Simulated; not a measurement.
AlGeH4NO, SMILES `[OH][GeH]1[NH][AlH]1`. The species carries charge 0 and has multiplicity 1.

```xyz
8

O     1.216   -1.573    0.892
Ge    0.102   -0.868   -0.320
N    -0.903    0.602    0.353
Al   -0.054    1.402   -0.958
H     1.859   -0.932    1.201
H    -0.747   -2.107   -0.662
H    -1.577    0.643    1.104
H     0.105    2.833   -1.609
```

Problem. List the harmonic frequencies (cm⁻¹, unscaled) at PBE0-D4/def2-TZVP. (Best estimate.)

Solution. The calculation gave: 151, 194, 276, 359, 403, 430, 580, 613, 616, 684, 741, 857, 920, 941, 1938, 2120, 3609, 3896.

Problem. Is this a minimum?

Solution. Yes, all 18 modes are real.

Problem. Give the ideal-gas thermochemistry at 298.15 K and 1 bar (rigid rotor, harmonic oscillator; point group C1, symmetry number 1).

Solution. Zero-point energy 115.6 kJ/mol; H(298) − E = 134.6 kJ/mol; entropy 328.4 J/(mol·K), of which translation 169.9, rotation 109.7, vibration 48.9; G(298) − E = 36.7 kJ/mol.

Problem. And at 400, 500, 600, 800 and 1000 K?

Solution. 
| T (K) | H − E (kJ/mol) | S (J/mol/K) | G − E (kJ/mol) |
| --- | --- | --- | --- |
| 400 | 145.7 | 360.4 | 1.5 |
| 500 | 158.0 | 387.7 | -35.9 |
| 600 | 171.1 | 411.7 | -75.9 |
| 800 | 199.3 | 452.2 | -162.4 |
| 1000 | 229.3 | 485.6 | -256.3 |

Wall-clock times of runs on this molecule (8 atoms): PBE0-D4/def2-TZVP relaxation, 34 s; PBE0-D4/def2-TZVP vibrational analysis, 2.4 min. They ran on 2 threads of Arm Neoverse V2. The hosts were shared, and the program was a development build.
